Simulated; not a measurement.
C₂H₈FNSi, SMILES C[C@@H](N)[SiH2]F.

Geometry optimised at TPSSh-D3(BJ)/def2-SVP. The structure was generated by enumeration; whether it is a known compound was not checked. One conformer was computed; it need not be the lowest.

Two levels are set side by side: PBE/def2-TZVPD and CAM-B3LYP/def2-TZVPD. Energy differences of separate SCF runs at the same geometry; the states with an electron removed or added have multiplicity 2 and 2. Differences are taken from unrounded values.

```tsv
quantity	CAM-B3LYP
vertical ionisation energy (eV)	9.50
vertical singlet–triplet gap (eV)	5.99
```

Problem. What does PBE give, and how far is it from CAM-B3LYP? (The exact figures need the calculation; the answer reports its results.)

Solution. 
```tsv
quantity	PBE	PBE minus CAM-B3LYP
vertical ionisation energy (eV)	9.09	-0.41
vertical singlet–triplet gap (eV)	5.42	-0.57
```
